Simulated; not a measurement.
The terbium ion Tb+, 64 electrons, occupied as [Xe] 4f9 6s1.

Method: Dirac Kohn-Sham, LDA (Slater exchange, Perdew-Wang correlation), spin-unpolarised, spherical densities, point nucleus; open shells are shared between the two j in proportion to 2j + 1; computed with a radial shooting solver on a logarithmic mesh with Libxc functionals.

Energy parts (eV):
part                      energy
total                 -318669.73
kinetic                348483.08
electron-nucleus      -784331.19
Hartree                123961.39
exchange-correlation    -6783.00

Orbitals (lengths in bohr, moments of r in powers of bohr; <r^-3> diverges for s and p1/2; r(90%) holds 90 % of the orbital's charge):
| orbital | occ. | eigenvalue (eV) | r(90%) | <r^-3> | <r^4> |
|---|---|---|---|---|---|
| 1s1/2 | 2 | -51764.04 | 0.0389 | - | 1.066e-06 |
| 2s1/2 | 2 | -8582.839 | 0.142 | - | 0.0001678 |
| 2p1/2 | 2 | -8159.311 | 0.125 | - | 0.0001035 |
| 2p3/2 | 4 | -7413.562 | 0.135 | 10440 | 0.0001371 |
| 3s1/2 | 2 | -1908.014 | 0.351 | - | 0.006492 |
| 3p1/2 | 2 | -1723.536 | 0.344 | - | 0.005877 |
| 3p3/2 | 4 | -1569.649 | 0.362 | 2227 | 0.007254 |
| 3d3/2 | 4 | -1250.836 | 0.334 | 375.8 | 0.005206 |
| 3d5/2 | 6 | -1217.229 | 0.340 | 332.7 | 0.005556 |
| 4s1/2 | 2 | -382.4722 | 0.779 | - | 0.1603 |
| 4p1/2 | 2 | -310.2318 | 0.806 | - | 0.1819 |
| 4p3/2 | 4 | -275.7923 | 0.850 | 498.7 | 0.2253 |
| 4d3/2 | 4 | -156.6593 | 0.930 | 71.42 | 0.3224 |
| 4d5/2 | 6 | -150.4404 | 0.947 | 62.25 | 0.3457 |
| 5s1/2 | 2 | -54.0389 | 1.92 | - | 5.891 |
| 5p1/2 | 2 | -34.5577 | 2.21 | - | 10.32 |
| 5p3/2 | 4 | -30.1199 | 2.37 | 62.96 | 13.65 |
| 4f5/2 | 3.85714 | -10.1038 | 1.56 | 8.466 | 4.177 |
| 4f7/2 | 5.14286 | -9.3154 | 1.61 | 8.101 | 4.817 |
| 6s1/2 | 1 | -9.0025 | 5.40 | - | 361.2 |

The highest occupied level is 6s1/2 at -9.003 eV. Summed over all electrons, <r^2> = 55.07 bohr^2, which gives a Langevin (diamagnetic) susceptibility term of -43.6 x 10^-6 cm^3/mol. The density falls to 0.001 e/bohr^3 at r = 4.44 bohr.

The run behind this needed 0.19 s of wall time on one thread (processor not recorded).
